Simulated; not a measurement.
The thulium ion Tm4+, 65 electrons, occupied as [Xe] 4f11. Calculated with a radial shooting solver on a logarithmic mesh with Libxc functionals: scalar-relativistic Kohn-Sham, Wu-Cohen GGA, spin-polarised, spherical densities, finite nucleus; open shells are filled with parallel spins first (spin-orbit coupling, left out, can overturn this in heavy ions); Fermi nuclear charge, rms radius 5.2256 fm.

Unscreened Slater integrals over Kohn-Sham orbitals (hartree). They are taken over the spin-up orbitals. Empty in this configuration: 5d.

| integral | value |
|---|---|
| F0(4f,4f) | 1.3085 |
| F2(4f,4f) | 0.62397 |
| F4(4f,4f) | 0.39184 |
| F6(4f,4f) | 0.28200 |
| F0(4f,5p) | 0.80131 |
| F2(4f,5p) | 0.26868 |
| G2(4f,5p) | 0.12969 |
| G4(4f,5p) | 0.10243 |
| F0(4f,5s) | 0.89520 |
| G3(4f,5s) | 0.15535 |
| F0(4f,5d) | 0.62020 |
| F2(4f,5d) | 0.15848 |
| F4(4f,5d) | 0.077565 |
| G1(4f,5d) | 0.068981 |
| G3(4f,5d) | 0.058349 |
| G5(4f,5d) | 0.045060 |
| F0(5p,5p) | 0.66346 |
| F2(5p,5p) | 0.35953 |
| F0(5p,5s) | 0.70657 |
| G1(5p,5s) | 0.47430 |
| F0(5p,5d) | 0.55453 |
| F2(5p,5d) | 0.27665 |
| G1(5p,5d) | 0.32925 |
| G3(5p,5d) | 0.20470 |
| F0(5s,5s) | 0.76238 |
| F0(5s,5d) | 0.57618 |
| G2(5s,5d) | 0.21337 |
| F0(5d,5d) | 0.49010 |
| F2(5d,5d) | 0.26048 |
| F4(5d,5d) | 0.17395 |

Derived for the open shells (J is the average intra-shell exchange parameter used in DFT+U). 4f: F4/F2 = 0.628, F6/F2 = 0.452, J = (286 F2 + 195 F4 + 250 F6)/6435 = 0.05056 hartree.

Timing: the calculation behind this took 0.33 s on one thread (processor not recorded).
